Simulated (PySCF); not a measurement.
# Frontier orbitals and the lowest excitations

Species: C3H6F2GeSi.
Cartesian coordinates in Å at the PBE0-D3(BJ)/def2-SVP level; atoms count from 1:
```xyz
13
C3H6F2GeSi angstrom
F     -2.2778   -1.8044   -0.2293
C     -2.4386   -0.7788    0.6448
F     -3.7718   -0.5498    0.7889
Si    -1.6044    0.8067   -0.0525
C      0.2000    0.5199   -0.1355
C      1.4042    0.3040   -0.1673
Ge     3.2788   -0.0365   -0.2170
H     -2.0415   -1.1027    1.6253
H     -1.9013    1.9389    0.8696
H     -2.1640    1.0667   -1.4066
H      3.7483    0.0288   -1.6765
H      3.5312   -1.4330    0.3677
H      3.9892    1.0333    0.6238
```

Method used: PySCF 2.14.0, density-fitted response routines, TDDFT CAM-B3LYP/def2-SVPD, vertical, gas phase, core orbitals frozen in the response. The CAM-B3LYP/def2-SVPD calculation is non-relativistic and has no spin–orbit coupling, an omission that weighs most on germanium.

Kohn–Sham orbitals with the atoms that hold most of them (Löwdin shares over 4%, at most four atoms; ? is withheld):

```csv
orbital,ε (eV),atoms
LUMO+2,0.66,"Ge7 52%, C6 10%, H13 8%, H11 8%"
LUMO+1,0.38,"C6 26%, C5 26%, Ge7 15%, Si4 15%"
LUMO,?,?
HOMO,-9.56,"C6 30%, C5 30%, C2 8%, Si4 8%"
HOMO-1,-9.64,?
HOMO-2,-10.55,"C2 20%, F1 16%, Si4 14%, F3 14%"
HOMO-3,-11.65,"Ge7 30%, H11 17%, H13 17%, Si4 12%"
```

(1) Which atoms hold the HOMO-1, and with what shares?

(2) Which atoms hold the LUMO, and with what shares?

(3) What is the LUMO energy, and the HOMO–LUMO gap?

## Answers

(1) C5 (bonded to C and Si) 37%; C6 (bonded to C and Ge) 36%; Ge7 (bonded to C and 3 H) 7%; Si4 (bonded to 2 C and 2 H) 7%. By element: carbon 74% or more, germanium 7%, silicon 7%.

(2) C6 (bonded to C and Ge) 25%; C5 (bonded to C and Si) 25%; Si4 (bonded to 2 C and 2 H) 16%; Ge7 (bonded to C and 3 H) 12%. By element: carbon 50% or more, silicon 16%, germanium 12%.

(3) ε(LUMO) = 0.25 eV; the gap is 9.80 eV (0.3602 hartree).

Problem. How does S1 compare with the orbital gap of 9.80 eV?

Solution. S1 is at 5.56 eV (f = 0.0000), 4.24 eV below the gap, made of HOMO-1→LUMO (65%), HOMO→LUMO+1 (23%). Its leading pair isn't HOMO and LUMO; the energies of that pair differ by 9.89 eV. 

Next come S2 at 5.82 eV (f 0.0011), HOMO→LUMO (42%), HOMO-1→LUMO+1 (41%); S3 at 5.84 eV (f 0.0001), HOMO→LUMO+1 (58%), HOMO-1→LUMO (23%); S4 at 7.51 eV (f 0.080), HOMO→LUMO+2 (62%); S5 at 7.53 eV (f 0.016), HOMO-1→LUMO+2 (78%).

Löwdin shares depend on the basis, the more so with diffuse functions.

One conformer stands for the species.

Run time: the TDDFT CAM-B3LYP/def2-SVPD run behind this (13 atoms in its input) took 2.3 min of wall time on one thread (processor not recorded).
